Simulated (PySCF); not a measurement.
C₇H₈Se.
Numbering: `[CH2:1]=[CH:2][C:3]#[C:4][CH2:5][C:6]([CH3:7])=[Se:8]` (hydrogens: H9, H10 on C1; H11 on C2; H12, H13 on C5; H14, H15, H16 on C7)

Cartesian coordinates in Å at the GFN2-xTB level; atoms count from 1:
```
atom  x, y, z in Å
C1     3.505    0.752    0.462
C2     2.315    0.402    0.936
C3     1.173    0.236    0.125
C4     0.198    0.095   -0.567
C5    -0.980   -0.090   -1.384
C6    -2.178   -0.599   -0.639
C7    -2.187   -0.426    0.834
Se8   -3.524   -1.345   -1.514
H9     4.357    0.869    1.110
H10    3.664    0.933   -0.588
H11    2.162    0.221    1.993
H12   -0.753   -0.760   -2.221
H13   -1.253    0.876   -1.830
H14   -1.421   -1.067    1.276
H15   -1.931    0.600    1.099
H16   -3.154   -0.689    1.256
```

A PySCF run (density fitting, gas phase, GFN2-xTB geometry) gave HOMO -4.82 eV, LUMO -3.04 eV, dipole 2.34 D and E = -2672.542 Eh.

Problem. Which of these levels was it?
A. PW91/def2-SVP
B. PBE0/pcSseg-1
C. PBE0/def2-SVPD

Solution. A. It is PW91/def2-SVP. All candidates on this geometry:

| level and settings | kind | basis functions | SCF cycles | E (Eh) | HOMO (eV) | LUMO (eV) | dipole (D) |
| --- | --- | --- | --- | --- | --- | --- | --- |
| PW91/def2-SVP | GGA | 170 | 15 | -2672.5416 | -4.82 | -3.04 | 2.34 |
| PBE0/def2-SVPD | global hybrid | 245 | 13 | -2671.9097 | -6.16 | -2.36 | 2.79 |
| PBE0/pcSseg-1 | global hybrid | 200 | 13 | -2672.0951 | -6.12 | -2.28 | 2.61 |

The nearest other candidate, by the summed differences of HOMO and LUMO, is PBE0/def2-SVPD: its HOMO differs by -1.34 eV and its LUMO by +0.68 eV. Cycle counts include a coarse-grid stage where the run had one.

Wall times with 16 atoms in the input: PBE0/pcSseg-1 NMR shielding, 91 s; TDDFT PW91/def2-SVP, 1.9 min; TDDFT PBE0/def2-SVPD, 2 min. They ran on one thread (processor not recorded). Each time covers all that its run computed.
